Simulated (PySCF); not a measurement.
CH$_{5}$O (SMILES C[OH2+]), charge +1, singlet, at a GFN2-xTB geometry.

Here is a job for PySCF.
```python
from pyscf import gto, scf, dft

mol = gto.M(
    atom='''
C    -0.01927668    0.75112854    0.00090995
O    -0.01945091   -0.71002909    0.07309383
H    -1.05393514    1.08479565    0.06211764
H     0.89956319   -1.05604335    0.06619891
H     0.52546643    1.12435414    0.86667889
H     0.43988827    1.11244731   -0.91822338
H    -0.53971541   -1.09209225   -0.66698245
''',
    basis='def2-svp',
    charge=1,
    verbose=4,
)

mf = dft.RKS(mol)
mf.xc = 'lda,vwn'
mf.kernel()
mf.analyze()
```

What does this run give for the total energy, nuclear repulsion energy, HOMO energy, number of basis functions, HOMO-LUMO gap?


- total energy = -114.9883 Eh
- nuclear repulsion energy = 46.4113 Eh
- HOMO energy = -15.51 eV
- number of basis functions = 53
- HOMO-LUMO gap = 8.36 eV
